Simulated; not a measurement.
Rb15+, 22 electrons, occupied as [Ar] 3d4 (the NIST ground configuration). Calculated with a radial shooting solver on a logarithmic mesh with Libxc functionals: scalar-relativistic Kohn-Sham, BLYP, spin-polarised, spherical densities, point nucleus; open shells are filled with parallel spins first (spin-orbit coupling, left out, can overturn this in heavy ions).

Normalised radial functions P(r) = r R(r), r in bohr:

r	2p up	2p down	3s down
0.001523	0.0042	0.0042	0.1014
0.002131	0.0078	0.0078	0.1368
0.002982	0.0143	0.0144	0.1829
0.004173	0.0264	0.0265	0.2412
0.005839	0.0487	0.0488	0.3119
0.008171	0.0889	0.0891	0.3917
0.01143	0.1605	0.1608	0.4713
0.016	0.2838	0.2845	0.5305
0.02239	0.4874	0.4886	0.5345
0.03133	0.8021	0.8040	0.4346
0.04384	1.2436	1.2465	0.1829
0.06086	1.7628	1.7667	-0.2145
0.08517	2.2562	2.2606	-0.6738
0.1192	2.4804	2.4839	-0.9248
0.1668	2.2193	2.2196	-0.6365
0.2334	1.5040	1.5001	0.2677
0.3266	0.7011	0.6963	1.2909
0.457	0.1969	0.1950	1.6386
0.6395	0.0277	0.0274	1.1184
0.8948	0.0015	0.0015	0.4073
1.252	0.0000	0.0000	0.0684

2p up: eigenvalue -2260.5 eV, 0 radial nodes, <r> = 0.155 bohr, 90 % of the charge inside 0.252 bohr. 2p down: eigenvalue -2255.3 eV, 0 radial nodes, <r> = 0.154 bohr, 90 % of the charge inside 0.251 bohr. 3s down: eigenvalue -706.27 eV, 2 radial nodes at r = 0.0517, 0.215 bohr, <r> = 0.478 bohr, 90 % of the charge inside 0.700 bohr.

Run time: the run behind this took 0.15 s of wall time on one thread of Intel Xeon Platinum 8488C. The host was shared, so the time is rough.
